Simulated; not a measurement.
A set of 12 reactions (ligand exchange), with CCSD(T)/CBS values in kJ/mol:

```
                                                                                        reaction      ΔE
                                            `C#C[CH](O)[GeH3]` + `NBS` → `NB[S][GeH3]` + `C#CCO`   -66.6
             `[BH2][Al]([SiH3])[O][SiH3]` + `C[AsH]C` → `C[As](C)[SiH3]` + `[BH2][AlH][O][SiH3]`   -19.9
                                                               `CBNBN` + `CCO` → `CBOCC` + `NBN`   -26.9
                          `[OH][In]([OH])[O][SiH3]` + `NBO` → `OBN[SiH3]` + `[OH][In]([OH])[OH]`    55.0
                        `N[SiH2][GeH2][NH2]` + `N[SiH2]N` → `N[SiH2][NH][GeH2][NH2]` + `N[SiH3]`   -20.3
`[BH2][Al]([SiH3])[O][SiH3]` + `O[SiH2][SiH2]O` → `O[SiH2][SiH2]O[SiH3]` + `[BH2][AlH][O][SiH3]`   -94.3
                         `FC(F)[SiH2][SiH3]` + `C[SiH](N)O` → `C[SiH](N)O[SiH3]` + `FC(F)[SiH3]`  -102.3
                                                           `CC(=N)SBO` + H–F → `OBF` + `CC(=N)S`   -81.8
                     `O[SiH2][SnH2][Cl]` + `O[SiH](Cl)Cl` → `O[SiH2]O[SiH](Cl)Cl` + `[Cl][SnH3]`  -100.4
                                                  `[AlH2][SeH]` + `OC=S` → `[AlH2][O]C=S` + H₂Se    -9.4
                           `N[SiH2][SiH2]N` + `N[Si](O)(F)F` → `N[SiH2]O[Si](N)(F)F` + `N[SiH3]`  -139.2
                                          `C=[CH][Ga]([F])[F]` + H–F → `[F][Ga]([F])[F]` + `C=C`   -44.1
```

Program: an electronic-structure code. Geometries: PBE0-D4/def2-TZVP. ΔE: electronic, gas phase. CCSD(T)/CBS adds triple-zeta CCSD(T) − MP2 to the extrapolated MP2 energy (def2 sets, frozen cores). This one scheme is used for every species. Functionals use def2-TZVPP. B3LYP here is the variant with VWN-RPA as its local correlation; programs differ in this. def2 core potentials past Kr. For As, Ga, Ge, In, Se, Sn outer-core shells are correlated without core-valence functions, which leaves a few kJ/mol of doubt a bond. Scalar relativity is left out up to krypton. Each species was taken in one conformer, which may not be the lowest.

(1) Give the mean, mean absolute and largest difference (level minus CCSD(T)/CBS, kJ/mol) for: PBE-D4, r2SCAN-D4, PBE0-D4, B3LYP-D4, ωB97X-V, ωB97M-V, PBE, PBE0, HF/def2-TZVPP, SCS-MP2/def2-TZVPP, CCSD(T)/def2-TZVPP, HF/def2-QZVPP, MP2/def2-QZVPP, MP2/CBS(def2). (An estimate is asked.)

The largest T1 diagnostic in the set is 0.018, for `[AlH2][O]C=S` (customary mark 0.02).

CCSD(T)/CBS is a level of theory with its own doubt, and the functionals carry their triple-zeta basis error, so these figures describe this set and don't rank the functionals.

Results:

(1) The program gave:
```
             level   mean  mean absolute  largest
            PBE-D4   11.3           13.0     26.5
         r2SCAN-D4    1.5            5.1    -12.5
           PBE0-D4    7.1            8.6     17.9
          B3LYP-D4   -2.3            3.4     -9.0
           ωB97X-V   -1.9            3.6    -13.3
           ωB97M-V   -3.1            3.3     -9.0
               PBE   11.4           14.1     29.2
              PBE0    7.2           10.0     20.2
     HF/def2-TZVPP  -17.0           19.5    -34.6
SCS-MP2/def2-TZVPP   -7.8            8.1    -16.1
CCSD(T)/def2-TZVPP   -2.1            3.0    -10.5
     HF/def2-QZVPP  -18.5           21.2    -35.3
    MP2/def2-QZVPP   -4.0            4.6     -9.4
     MP2/CBS(def2)   -2.6            4.0    -10.2
```

Wall times of runs on species here (2 to 14 atoms): PBE-D4/def2-TZVPP single point (44 runs), 0.2 to 10 s each on 2 to 4 threads, plus one NVIDIA H100 GPU for 4 of the runs; B3LYP-D4/def2-TZVPP single point (44 runs), 0.25 to 9.5 s each on 2 to 4 threads, plus one NVIDIA H100 GPU for 4 of the runs; B97M-V/def2-TZVPP single point (34 runs), 0.45 to 16 s each on 2 to 4 threads; CCSD(T)/def2-QZVPP single point (11 runs), 0.75 s to 1.9 min each on 2 to 4 threads, plus one NVIDIA H100 GPU for 6 of the runs; PBE0-D4/def2-TZVP relaxation (44 runs), 0.76 s to 3.7 min each on 2 to 4 threads, plus one NVIDIA H100 GPU for 4 of the runs; PBE0-D4/def2-TZVP vibrational analysis (33 runs), 1.2 s to 5 min each on 2 to 4 threads. They ran on various AMD EPYC, Arm Neoverse and Intel Xeon processors (where recorded). Some hosts and some GPUs were shared with other jobs. The program was a development build.
